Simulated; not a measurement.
Values are calculated unless marked as measured or tabulated.
Ts, configuration [Rn] 5f14 6d10 7s2 7p5 (a chosen configuration; the ground configuration is not known).

Code: a radial shooting solver on a logarithmic mesh with Libxc functionals. Model: scalar-relativistic Kohn-Sham, r2SCAN, spin-polarised, spherical densities, finite nucleus; open shells are filled with parallel spins first (spin-orbit coupling, left out, can overturn this in heavy ions); meta-GGA in the generalised Kohn-Sham scheme; Fermi nuclear charge, rms radius 6.13 fm (estimated from 0.836 A^(1/3) + 0.57 fm).

Energy parts (hartree):
part                        energy
total                  -52895.7195
kinetic                 73115.5638
electron-nucleus      -143734.9653
Hartree                 18465.8558
exchange-correlation     -742.1737

Orbitals (lengths in bohr, moments of r in powers of bohr; <r^-3> diverges for s and p1/2):
\begin{tabular}{lrrrr}
orbital & occ. & eigenvalue (hartree) & <r^-3> & <r^2> \\ \hline
1s up & 1 & -7992.558 & - & 0.0001192 \\
1s down & 1 & -7992.558 & - & 0.0001192 \\
2s up & 1 & -1667.269 & - & 0.001722 \\
2s down & 1 & -1667.268 & - & 0.001722 \\
2p up & 3 & -1208.485 & 144600 & 0.001900 \\
2p down & 3 & -1208.485 & 144600 & 0.001900 \\
3s up & 1 & -452.9774 & - & 0.01133 \\
3s down & 1 & -452.9771 & - & 0.01133 \\
3p up & 3 & -331.1672 & 38900 & 0.01422 \\
3p down & 3 & -331.1670 & 38890 & 0.01422 \\
3d up & 5 & -264.0196 & 3162 & 0.01229 \\
3d down & 5 & -264.0194 & 3162 & 0.01229 \\
4s up & 1 & -133.1581 & - & 0.05055 \\
4s down & 1 & -133.1577 & - & 0.05055 \\
4p up & 3 & -93.78450 & 11540 & 0.06614 \\
4p down & 3 & -93.78412 & 11540 & 0.06614 \\
4d up & 5 & -68.19712 & 891.0 & 0.07165 \\
4d down & 5 & -68.19670 & 891.0 & 0.07165 \\
4f up & 7 & -45.38918 & 208.4 & 0.06411 \\
4f down & 7 & -45.38877 & 208.4 & 0.06411 \\
5s up & 1 & -36.51020 & - & 0.1930 \\
5s down & 1 & -36.50905 & - & 0.1930 \\
5p up & 3 & -23.34754 & 3374 & 0.2645 \\
5p down & 3 & -23.34668 & 3374 & 0.2645 \\
5d up & 5 & -13.83518 & 235.6 & 0.3346 \\
5d down & 5 & -13.83422 & 235.6 & 0.3346 \\
6s up & 1 & -7.66866 & - & 0.7563 \\
6s down & 1 & -7.66611 & - & 0.7565 \\
5f up & 7 & -5.22614 & 43.09 & 0.4509 \\
5f down & 7 & -5.22482 & 43.10 & 0.4508 \\
6p up & 3 & -3.86865 & 762.7 & 1.177 \\
6p down & 3 & -3.86767 & 762.1 & 1.177 \\
6d up & 5 & -1.17921 & 37.17 & 2.079 \\
6d down & 5 & -1.17566 & 37.38 & 2.061 \\
7s up & 1 & -0.93926 & - & 3.995 \\
7s down & 1 & -0.92055 & - & 3.933 \\
7p up & 3 & -0.24760 & 81.15 & 9.080 \\
7p down & 2 & -0.21907 & 80.29 & 9.350 \\
\end{tabular}

The highest occupied level is 7p down at -5.961 eV. Spin moment in Bohr magnetons: 1. The electron density at the nucleus is 6.515e+07 e/bohr^3 (large components only). Summed over all electrons, <r^2> = 97.13 bohr^2, which gives a Langevin (diamagnetic) susceptibility term of -76.9 x 10^-6 cm^3/mol.

The calculation behind this took 0.43 s (wall time) on one thread (processor not recorded).
